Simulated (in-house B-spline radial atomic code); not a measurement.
**Ionising Rf IV (Rf3+) with different functionals**

Computed with a radial B-spline atomic code at the basis-set limit: four-component Dirac-Coulomb Hamiltonian, Fermi nucleus of rms radius 5.95324 fm, spin-restricted, spherical fractional occupations for the functionals. The ionisation energy is the difference of two self-consistent energies, [Rn] 5f14 7s1 → [Rn] 5f14, without Breit or QED terms; ε is the level of the shell that loses the electron (mean over j).

Hybrids are left out here: with spherical fractional occupations of an open shell their exact exchange keeps a self-interaction that integer-occupation calculations don't have.

```tsv
method	rung	ΔSCF (eV)	-ε(7s) (eV)
LDA VWN5	LDA	?	?
relativistic LDA	LDA	32.17	28.26
LDA PW92	LDA	32.26	28.35
LDA exchange-only	LDA	31.13	27.19
PBE	GGA	31.95	27.93
PBEsol	GGA	?	?
BLYP	GGA	32.18	28.08
RPBE	GGA	31.85	27.72
PW91	GGA	32.03	27.98
BP86	GGA	31.90	28.10
AM05	GGA	31.78	27.89
OLYP	GGA	31.83	27.51
```

Task: What does PBEsol give?

Result: ΔSCF 31.83 eV, and -ε(7s) = 27.91 eV.

Task: What does LDA VWN5 give?

Result: ΔSCF 32.26 eV, and -ε(7s) = 28.35 eV.

Task: How do they compare with the NIST value?

Result: NIST lists 31.87 eV ± 0.04 (tabulated theory, ground level to ground level). Errors run from -0.74 to +0.39 eV; RPBE is closest (-0.02 eV), though others lie within the uncertainty of it, and part of that can be cancellation, since the calculations leave out Breit-QED terms, spin polarisation.

Cost: 12 timed runs behind this took 1.9 to 2.1 s of wall time each (median 1.9 s), on one thread (processor not recorded).
